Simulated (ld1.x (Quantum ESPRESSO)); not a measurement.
## Scattering properties, PAW potential for Rh (Z = 45)

rhodium (Rh), PAW, made with ld1.x (Quantum ESPRESSO) 7.5 (Wu–Cohen, fully relativistic). Core [Kr], reference 4d6 5s0 5p0 (charge +3). Waves: 5s (bound, empty): rcut 1.50, rcutus 1.85 bohr; 5s channel at -1.5 Ry: rcut 1.50, rcutus 1.85 bohr; 5p (bound, empty): rcut 2.10, rcutus 2.20 bohr; 5p channel at -0.7 Ry: rcut 2.10, rcutus 2.20 bohr; 4d (bound): rcut 1.10, rcutus 1.20 bohr; 4d channel at 1.35 Ry: rcut 1.10, rcutus 1.20 bohr. Local part: all-electron potential smoothed inside 0.95 bohr (lloc = -1). Core correction: Bessel-smoothed model core inside 1.10 bohr. Augmentation charge: PSQ, inside the norm-conserving radii.

Open shells are filled in proportion to 2j + 1 (rel_dist='average').

The phase is arctan(r·u′/u) with u = r·R(r), unwrapped; energies in Ry, scanned from -5 to 5 Ry. A pole is an energy at which the radial function vanishes at the test radius. The pseudo phase is shifted by a multiple of π to meet the all-electron one at the reference energy, and phase errors are pseudo minus all-electron; the curves can meet again beyond the range given. Levels narrower than the energy grid can be missing from the lists of poles.

A narrow feature of the pseudo curve, probably an extra level, lies near -1.88 Ry in the s channel; the grid steps over it, so the window and error are not given (n/a).

Problem. For each channel, where are the poles, and over which energies does the pseudopotential scatter like the atom?

Solution.

```
channel  radius (bohr)  reference energy (Ry)  poles, all-electron  poles, pseudo  unbroken range about the reference energy with phases within 0.05 rad  phase error 1 Ry above the reference energy (rad)
      s           2.40                  -2.17                 0.65           0.42                                                                    n/a                                                n/a
   p1/2           2.40                  -1.68                 1.92     1.79, 4.89                                                              below 2.8                                             -0.000
   p3/2           2.40                  -1.64                 2.16     1.99, 4.88                                                              below 2.9                                             -0.000
   d3/2           2.40                  -2.93          -2.59, 4.59    -2.59, 4.59                                                        the whole range                                             +0.000
   d5/2           2.40                  -2.89          -2.54, 4.65    -2.54, 4.65                                                        the whole range                                             -0.000
```

The ghost test of this file was not conclusive.

Phases in the d5/2 channel:

```csv
E (Ry),all-electron,pseudo
-5.00,1.313,1.313
-4.48,1.273,1.273
-3.96,1.198,1.198
-3.44,0.948,0.948
-2.92,-1.122,-1.122
-2.40,-1.631,-1.631
-1.88,-1.752,-1.752
-1.36,-1.838,-1.838
-0.84,-1.936,-1.936
-0.32,-2.090,-2.090
0.20,-2.409,-2.409
0.72,-3.159,-3.159
1.24,-3.964,-3.964
1.76,-4.315,-4.314
2.28,-4.473,-4.473
2.80,-4.562,-4.562
3.32,-4.620,-4.620
3.84,-4.662,-4.662
4.36,-4.696,-4.696
4.88,-4.725,-4.725
```

The calculation behind this needed 4.2 s of wall time on one thread (processor not recorded).
